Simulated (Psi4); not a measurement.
H2Be, triplet, geometry from GFN2-xTB of the parent state (such geometries of metal compounds can be far from the true shape) (a higher spin typed on purpose: for a closed-shell molecule this is an excited state).

Here is a job for Psi4.
```
memory 2 GB

molecule {
0 3
Be    0.00000000    0.00000000    0.00000000
H     0.00000000    0.00000000    1.27939097
H    -0.00000000   -0.00000000   -1.27939097
}

set {
  basis def2-svp
  reference uhf
}

energy('scf')
print_variables()
```

### Question
What does this run give for the dipole moment, <S^2>, nuclear repulsion energy, total energy?

### Answer

| Property | Result |
|---|---|
| dipole moment | 0.00 D |
| <S^2> | 2.031 |
| nuclear repulsion energy | 3.5157 Eh |
| total energy | -15.521315 Ha |

These values belong to the state on which the SCF converged, which isn't shown to be the lowest.
